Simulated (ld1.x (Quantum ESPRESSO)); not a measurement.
# Building the TM potential for In (Z = 49) (PBE, fully relativistic).

In (Z = 49), norm-conserving Troullier–Martins (Kleinman–Bylander form), made with ld1.x (Quantum ESPRESSO) 7.5 (PBE, fully relativistic). Core [Kr], reference 4d10 5s2 5p1. Waves: 5s (bound): rc 2.35 bohr; 5p (bound): rc 3.10 bohr; 4d (bound): rc 1.70 bohr. Local part: the d channel. Core correction: Bessel-smoothed model core, default radius (core density twice the valence density).

Open shells are filled in proportion to 2j + 1 (rel_dist='average').

All-electron outer shells of the reference configuration (PBE, scalar-relativistic, ld1.x):

```csv
shell,level (eV),outermost node (bohr),outermost maximum (bohr)
4s,-119.66,0.41,0.77
4p,-78.13,0.42,0.82
4d,-18.62,0.40,0.94
5s,-8.21,1.02,2.16
5p,-2.52,1.14,2.85
```

What the tests gave:

```json
{"Cutoffs needed": "70 Ry and 110 Ry (the cutoffs (Ry, on a coarse ladder) from which the occupation-weighted sum of valence levels, in a spherical-Bessel basis at the reference potential, stays within 10 and 1 mRy of its value at 400 Ry)", "Ghost test": "ghost states, extra bound levels that the all-electron valence spectrum of the same l lacks: s at -134.6 eV, p3/2 at -41.0 eV, p1/2 at -34.3 eV; a true bound ghost makes a file unfit for plane-wave use (spherical-Bessel basis up to 400 Ry, 20 bohr box)", "Configuration tests": "1 of 7 tests not solved or not reliable; not counted: 4d9 5s2 5p1 (solver errors, printed error -3.7 eV)"}
```

Note: ghost states, extra bound levels that the all-electron valence spectrum of the same l lacks: s at -134.6 eV, p3/2 at -41.0 eV, p1/2 at -34.3 eV. A true bound ghost makes a file unfit for plane-wave use. The potential misses its own reference levels by up to 0.5 eV.

Generation and tests took about 1.5 s on one core of a shared server CPU.
